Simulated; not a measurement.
Consider the ligand exchange at a Y–O bond: `C[O][Y]([CH3])[OH]` + HCl → `C[O][Y]([CH3])[Cl]` + H₂O.

Gas-phase electronic energies from the program, PBE0-D4/def2-TZVP geometries. CBS: MP2 limit from def2 TZ/QZ plus the TZ coupled-cluster correction, frozen cores. This one scheme is used for every species. DFT in def2-TZVPP. Elements past krypton have def2 core potentials. For Y outer-core shells are correlated without core-valence functions, which leaves a few kJ/mol of doubt a bond. One conformer a species, not always the lowest.

| level | ΔE (kJ/mol) | difference from CCSD(T)/CBS |
| --- | --- | --- |
| revPBE-D4 | -61.1 | 5.1 |
| BLYP-D4 | -54.9 | 11.3 |
| PBE0-D4 | -68.3 | -2.1 |
| r2SCAN0-D4 | -71.2 | -5.0 |
| CAM-B3LYP-D4 | -58.4 | 7.8 |
| BLYP | -54.4 | 11.8 |
| r2SCAN | -66.0 | 0.2 |
| SCS-MP2/def2-TZVPP | -60.5 | 5.7 |
| HF/def2-QZVPP | -79.4 | -13.2 |
| MP2/def2-QZVPP | -64.5 | 1.7 |
| CCSD(T)/CBS | -66.2 | 0 |

Largest T1 diagnostic among the species: 0.014.

From PBE to PBE0 (25 % exact exchange), in def2-TZVPP and without D4, ΔE moves by −7.9 kJ/mol. At CCSD(T), def2-SVP lies +15.7 kJ/mol from the extrapolated value and def2-TZVPP +4.6 kJ/mol. Leaving LDA and LC-ωPBE aside and taking each functional with its dispersion term where it has one, the values spread over 16.3 kJ/mol, from r2SCAN0-D4 to BLYP-D4. LDA lies +4.7 kJ/mol from PBE without D4.

CCSD(T)/CBS has its own doubt, a few kJ/mol and more with outer-core shells, so smaller differences from it don't rank the levels.

Wall times of runs on species here (2 to 12 atoms): revPBE-D4/def2-TZVPP single point (4 runs), 0.2 to 1.9 s each; CAM-B3LYP-D4/def2-TZVPP single point (4 runs), 0.25 to 3.1 s each; CCSD(T)/def2-SVP single point (4 runs), 0.1 to 10 s each; CCSD(T)/def2-TZVPP single point (4 runs), 0.25 s to 3.4 min each. They ran on 2 to 4 threads of AMD EPYC 9R45 or Intel Xeon Platinum 8581C (where recorded). Some hosts were shared, and the program was a development build.
